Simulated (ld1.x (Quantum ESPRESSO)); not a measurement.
**Scattering properties, ultrasoft potential for At (Z = 85)**

- Element: At
- Generator: ld1.x (Quantum ESPRESSO) 7.5
- Type: ultrasoft
- Functional: PBE
- Relativity: non-relativistic
- Frozen core: [Xe] 4f14 5d10
- Valence charge: 7
- Reference configuration: 6s2 6p5
- Partial waves: 6s (bound): rcut 1.75, rcutus 2.20 bohr; 6s channel at -0.5 Ry: rcut 1.75, rcutus 2.20 bohr; 6p (bound): rcut 1.85, rcutus 1.95 bohr; 6p channel at 2.25 Ry: rcut 1.85, rcutus 1.95 bohr; 6d channel at 0.4 Ry: rcut 1.90, rcutus 2.05 bohr; 6d channel at 2.95 Ry: rcut 1.90, rcutus 2.05 bohr
- Local potential: all-electron potential smoothed inside 1.80 bohr (lloc = -1)
- Core correction: none
- Augmentation charge: built from norm-conserving waves at rcut, not smoothed further

The phase is arctan(r·u′/u) with u = r·R(r), unwrapped; energies in Ry, scanned from -3 to 5 Ry. A pole is an energy at which the radial function vanishes at the test radius. The pseudo phase is shifted by a multiple of π to meet the all-electron one at the reference energy, and phase errors are pseudo minus all-electron; the curves can meet again beyond the range given. Levels narrower than the energy grid can be missing from the lists of poles.

```csv
channel,radius (bohr),reference energy (Ry),"poles, all-electron","poles, pseudo",unbroken range about the reference energy with phases within 0.05 rad,phase error 1 Ry above the reference energy (rad)
s,2.40,-1.10,0.89,0.89,the whole range,+0.000
p,2.40,-0.50,2.27,"-0.81, 2.28",above -0.8,+0.001
d,2.40,0.40,none,"-1.61, 4.95",above -1.3,+0.014
```

Note: ghost states, extra bound levels that the all-electron valence spectrum of the same l lacks: s at -59.5 eV, p at -44.5 eV, d at -16.8 eV. A true bound ghost makes a file unfit for plane-wave use.

Phases in the d channel:

```json
{"E (Ry)": "-3.00", "all-electron": "1.454", "pseudo": "4.455"}
{"E (Ry)": "-2.76", "all-electron": "1.400", "pseudo": "4.441"}
{"E (Ry)": "-2.52", "all-electron": "1.371", "pseudo": "4.422"}
{"E (Ry)": "-2.28", "all-electron": "1.349", "pseudo": "4.395"}
{"E (Ry)": "-2.04", "all-electron": "1.330", "pseudo": "4.343"}
{"E (Ry)": "-1.80", "all-electron": "1.311", "pseudo": "4.090"}
{"E (Ry)": "-1.56", "all-electron": "1.291", "pseudo": "1.465"}
{"E (Ry)": "-1.32", "all-electron": "1.269", "pseudo": "1.324"}
{"E (Ry)": "-1.08", "all-electron": "1.245", "pseudo": "1.271"}
{"E (Ry)": "-0.84", "all-electron": "1.216", "pseudo": "1.231"}
{"E (Ry)": "-0.60", "all-electron": "1.182", "pseudo": "1.190"}
{"E (Ry)": "-0.36", "all-electron": "1.139", "pseudo": "1.144"}
{"E (Ry)": "-0.12", "all-electron": "1.085", "pseudo": "1.087"}
{"E (Ry)": "0.12", "all-electron": "1.013", "pseudo": "1.014"}
{"E (Ry)": "0.36", "all-electron": "0.914", "pseudo": "0.914"}
{"E (Ry)": "0.60", "all-electron": "0.772", "pseudo": "0.772"}
{"E (Ry)": "0.84", "all-electron": "0.560", "pseudo": "0.563"}
{"E (Ry)": "1.08", "all-electron": "0.249", "pseudo": "0.257"}
{"E (Ry)": "1.32", "all-electron": "-0.149", "pseudo": "-0.136"}
{"E (Ry)": "1.56", "all-electron": "-0.536", "pseudo": "-0.521"}
{"E (Ry)": "1.80", "all-electron": "-0.826", "pseudo": "-0.814"}
{"E (Ry)": "2.04", "all-electron": "-1.022", "pseudo": "-1.013"}
{"E (Ry)": "2.28", "all-electron": "-1.154", "pseudo": "-1.148"}
{"E (Ry)": "2.52", "all-electron": "-1.247", "pseudo": "-1.243"}
{"E (Ry)": "2.76", "all-electron": "-1.315", "pseudo": "-1.313"}
{"E (Ry)": "3.00", "all-electron": "-1.367", "pseudo": "-1.366"}
{"E (Ry)": "3.24", "all-electron": "-1.408", "pseudo": "-1.408"}
{"E (Ry)": "3.48", "all-electron": "-1.441", "pseudo": "-1.442"}
{"E (Ry)": "3.72", "all-electron": "-1.469", "pseudo": "-1.471"}
{"E (Ry)": "3.96", "all-electron": "-1.493", "pseudo": "-1.495"}
{"E (Ry)": "4.20", "all-electron": "-1.514", "pseudo": "-1.517"}
{"E (Ry)": "4.44", "all-electron": "-1.532", "pseudo": "-1.536"}
{"E (Ry)": "4.68", "all-electron": "-1.549", "pseudo": "-1.553"}
{"E (Ry)": "4.92", "all-electron": "-1.564", "pseudo": "-1.569"}
```

Cost: the calculation behind this took 2.4 s of wall time on one thread (processor not recorded).
